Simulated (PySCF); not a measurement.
**A survey of $^{29}$Si NMR shifts**

- GIAO PBE0/pcSseg-1 shieldings
- coordinates at the GFN2-xTB level
- code: PySCF 2.14
- no solvent model, one computed conformer, fast rotation and ring inversion assumed for equivalent nuclei, non-relativistic

Shieldings were converted by a linear fit to measured shifts: $^{29}$Si (scatter 8.9 ppm rms, 25.8 ppm with the 6 outliers that the fit left out vs TMS, solution or neat liquid). A few per cent of atoms miss by over 2 rms, more outside the fitted compound classes.

Give the $^{29}$Si shifts of `N#CC[Si@@H](Cl)C1=C(Cl)CC1`, `CC(C)[SiH2][SiH2]N`, `CS[Si@H](O)CC=O`, `C=C1[SiH2]O[SiH2][Si@]1(C)Cl`, `CN[SiH2][SiH2][SiH2]F`.

Results:


```tsv
compound	environment	δ (ppm)
N#CC[Si@@H](Cl)C1=C(Cl)CC1	silicon bonded to 2 C, Cl, H	-23.8
[CH3:1][CH:2]([CH3:3])[SiH2:4][SiH2:5][NH2:6]	Si5: silicon bonded to N, Si, 2 H	-51.4
[CH3:1][CH:2]([CH3:3])[SiH2:4][SiH2:5][NH2:6]	Si4: silicon bonded to C, Si, 2 H	-65.2
CS[Si@H](O)CC=O	silicon bonded to C, O, S, H	-16.6
[CH2:1]=[C:2]1[SiH2:3][O:4][SiH2:5][Si@:6]1([CH3:7])[Cl:8]	Si6: silicon bonded to 2 C, Cl, Si, in a 5-membered ring	0.4
[CH2:1]=[C:2]1[SiH2:3][O:4][SiH2:5][Si@:6]1([CH3:7])[Cl:8]	Si5: silicon bonded to O, Si, 2 H, in a 5-membered ring	-24.0
[CH2:1]=[C:2]1[SiH2:3][O:4][SiH2:5][Si@:6]1([CH3:7])[Cl:8]	Si3: silicon bonded to C, O, 2 H, in a 5-membered ring	-26.4
[CH3:1][NH:2][SiH2:3][SiH2:4][SiH2:5][F:6]	Si5: silicon bonded to F, Si, 2 H	6.2
[CH3:1][NH:2][SiH2:3][SiH2:4][SiH2:5][F:6]	Si3: silicon bonded to N, Si, 2 H	-43.7
[CH3:1][NH:2][SiH2:3][SiH2:4][SiH2:5][F:6]	Si4: silicon bonded to 2 Si, 2 H	-116.8
```

Timing: 5 timed runs behind this (PBE0/pcSseg-1 NMR shielding; inputs of 15 to 19 atoms) took 39 s to 2.4 min of wall time each (median 46 s), on one thread of various Arm Neoverse and Intel Xeon processors (where recorded). Some hosts were shared with other jobs, which can slow a run.
